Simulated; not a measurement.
Computed with an electronic-structure code on PBE0-D4/def2-TZVP structures; ΔE is electronic, products minus reactants. CBS: MP2 limit from def2 TZ/QZ plus the TZ coupled-cluster correction, frozen cores. Functionals use def2-TZVPP. B3LYP here is the variant with VWN-RPA as its local correlation; programs differ in this. Elements past krypton have def2 core potentials. For Sb outer-core shells are correlated without core-valence functions, which leaves a few kJ/mol of doubt a bond. One conformer a species, not always the lowest.

`CB[SiH2]O` + `[CH3][SbH][SH]` → `C[S][SbH][CH3]` + `B[SiH2]O`  (substitution at a C–B bond)

| level | ΔE (kJ/mol) | difference from CCSD(T)/CBS |
| --- | --- | --- |
| PBE-D4 | 67.4 | 5.1 |
| r2SCAN-D4 | 69.0 | 6.7 |
| PBE0-D4 | 67.5 | 5.2 |
| B3LYP-D4 | 64.9 | 2.6 |
| ωB97X-V | 65.0 | 2.7 |
| ωB97M-V | 67.9 | 5.6 |
| B2PLYP | 64.8 | 2.5 |
| PBE | 68.5 | 6.2 |
| r2SCAN | 69.2 | 6.9 |
| PBE0 | 68.5 | 6.2 |
| B3LYP | 67.0 | 4.7 |
| HF/def2-TZVPP | 62.1 | -0.2 |
| MP2/def2-TZVPP | 61.8 | -0.5 |
| SCS-MP2/def2-TZVPP | 59.6 | -2.7 |
| CCSD/def2-TZVPP | 65.1 | 2.8 |
| CCSD(T)/def2-TZVPP | 64.1 | 1.8 |
| HF/def2-QZVPP | 61.8 | -0.5 |
| MP2/def2-QZVPP | 60.7 | -1.6 |
| SCS-MP2/def2-QZVPP | 58.7 | -3.6 |
| HF/CBS(def2) | 61.8 | -0.5 |
| MP2/CBS(def2) | 60.0 | -2.3 |
| CCSD/CBS(def2) | 63.3 | 1.0 |
| CCSD(T)/CBS | 62.3 | 0 |

Largest T1 diagnostic among the species: 0.012.

CCSD(T)/CBS has its own doubt, a few kJ/mol and more with outer-core shells, so smaller differences from it don't rank the levels.

Wall times of runs on species here (8 to 11 atoms): PBE-D4/def2-TZVPP single point (4 runs), 1.9 to 3 s each on 2 to 4 threads; r2SCAN-D4/def2-TZVPP single point (4 runs), 3.3 to 7 s each on 2 to 4 threads; MP2/def2-QZVPP single point (4 runs), 10 to 28 s each on 2 to 4 threads; PBE0-D4/def2-TZVP vibrational analysis (3 runs), 49 s to 2.7 min each on 2 threads. They ran on various AMD EPYC and Arm Neoverse processors. The hosts were shared, so the times are rough. The program was a development build.
